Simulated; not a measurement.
CH$_{4}$ClSSi, SMILES `C[SiH]([S])Cl` radical. Total charge 0; spin multiplicity 2.

Z-matrix (Å, degrees):
```
C
Si 1 1.859
H 1 1.092 2 109.3
H 1 1.092 2 110.3 3 120.2
H 1 1.092 2 110.6 3 -119.3
S 2 2.113 1 109.8 3 179.4
Cl 2 2.061 1 108.4 3 55.4
H 2 1.484 1 113.5 3 -62.7
```

Problem. List the harmonic frequencies (cm⁻¹, unscaled) at PBE0-D4/def2-TZVP. (Estimate.)

Solution. The program gave: 134, 162, 174, 218, 465, 554, 583, 685, 736, 839, 870, 1267, 1438, 1444, 2220, 3056, 3147, 3154.

Problem. Is this a minimum?

Solution. Yes, all 18 modes are real.

Problem. Give the ideal-gas thermochemistry at 298.15 K and 1 bar (rigid rotor, harmonic oscillator; point group C1, symmetry number 1).

Solution. Zero-point energy 126.5 kJ/mol; H(298) − E = 145.3 kJ/mol; entropy 340.3 J/(mol·K), of which translation 167.7, rotation 114.4, vibration 52.5, electronic 5.8; G(298) − E = 43.9 kJ/mol.

Problem. Rotational constants (cm⁻¹)?

Solution. 0.1486, 0.07685, 0.05511.

Wall times of runs on this molecule (8 atoms): PBE0-D4/def2-TZVP relaxation, 25 s; PBE0-D4/def2-TZVP vibrational analysis, 81 s. They ran on 4 threads of Intel Xeon 6975P-C. The hosts were shared, and the program was a development build.
